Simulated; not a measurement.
Basis-set extrapolation for `CB(O)C(=N)S` (PBE0-D4/def2-TZVP geometry, frozen core). Multiplicity 1, RHF reference.

```
                      def2-TZVPP   def2-QZVPP
                 HF  -630.912344  -630.934439
    MP2 correlation    -1.047999    -1.124911
CCSD(T) correlation    -1.140147      not run
```

Energies in hartree. Use E(X) = E(∞) + A·exp(−7.88·√X) for Hartree–Fock and E(X) = E(∞) + B·X^(−2.97) for correlation, with X = 3 and 4, and add CCSD(T) minus MP2 of the smaller set to the MP2 limit.

Problem. What is the CCSD(T) energy at the basis-set limit?

Solution. HF limit: -630.934439 + (-0.022095) × 0.13774 = -630.93748. MP2 limit: -1.124911 + (-0.076912) × 0.74074 = -1.18188. Higher-order term: -1.140147 − (-1.047999) = -0.09215. Total: -632.21151 hartree, 4.33 eV below CCSD(T)/def2-TZVPP.

Wall-clock times of runs on this molecule (12 atoms): PBE0-D4/def2-QZVPP single point, 9 s; CCSD(T)/def2-TZVPP single point, 3.4 min. They ran on 4 threads of AMD EPYC 7R43. The hosts were shared, and the program was a development build.
